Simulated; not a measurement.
Abridged output of a molecular run:

```
Functional definition: HF
1198 factors; integrals over basis functions are off by at most 1.5e-3 eV
mean field evaluation 1: about -13793.9251 eV, gradient 3.7e1 eV
mean field evaluation 2: about -13793.9277 eV, gradient 3.7e1 eV
mean field evaluation 4: about -13797.2451 eV, gradient 3.6e0 eV
mean field evaluation 8: about -13797.2841 eV, gradient 1.3e-4 eV
mean field -13797.28409044 eV, -507.0408381886 hartree, gradient 3.0e-6 eV, S^2 0.000000; 0 other end points of the search recorded, 0 dependent functions left out
9 core orbitals not correlated: weight in the atoms' cores, before any rotation towards them, 1.000 or more for the frozen orbitals, at most 0.000 for the correlated occupied ones
reference -13797.28409044 eV, -507.0408381886 hartree; 16, 16 occupied and 94, 94 virtual orbitals, 1198 factors
second order -19.56221877 eV of doubles, -0.00000000 eV of singles
cycle   1  -20.62162316 eV  change    -1.1e0 eV  update   9.1e-2
cycle   2  -21.10383573 eV  change   -4.8e-1 eV  update   2.6e-2
cycle   3  -21.20912480 eV  change   -1.1e-1 eV  update   1.2e-2
cycle   4  -21.21058067 eV  change   -1.5e-3 eV  update   2.4e-3
cycle   5  -21.21037783 eV  change    2.0e-4 eV  update   7.8e-4
cycle   6  -21.21050079 eV  change   -1.2e-4 eV  update   1.9e-4
cycle   7  -21.21049212 eV  change    8.7e-6 eV  update   6.3e-5
cycle   8  -21.21048660 eV  change    5.5e-6 eV  update   1.6e-5
perturbative correction -0.51144881 eV, -0.0187953971 hartree
Total energy: -13819.00602585 eV, -507.8391045912 hartree
```

Its atoms:

```xyz
14

C    -0.532   -1.551   -0.786
C    -0.621   -0.052   -1.066
Si   -0.316    1.028    0.421
C     1.346    0.745    1.202
F    -1.442    0.690    1.522
H    -0.742   -2.140   -1.683
H     0.463   -1.837   -0.436
H    -1.248   -1.854   -0.019
H    -1.608    0.203   -1.466
H     0.098    0.238   -1.842
H    -0.488    2.463    0.062
H     1.464   -0.295    1.517
H     2.147    0.978    0.494
H     1.477    1.382    2.079
```

Problem. Which basis set was used?
A. def2-SVPD
B. def2-SVP
C. cc-pV(Q+d)Z
D. cc-pV(T+d)Z

Solution. B. It gives 119 functions.

Problem. Write the keys of the input that set method, charge and spin (a neutral closed shell needs none for the last two).

Solution. 
```yaml
correlation: {method: ccsd_t}
```

Wall-clock time of a run on this molecule (14 atoms): CCSD(T)/def2-SVP single point, 2.4 s. It ran on 4 threads of AMD EPYC 9R45. The host was shared, and the program was a development build.
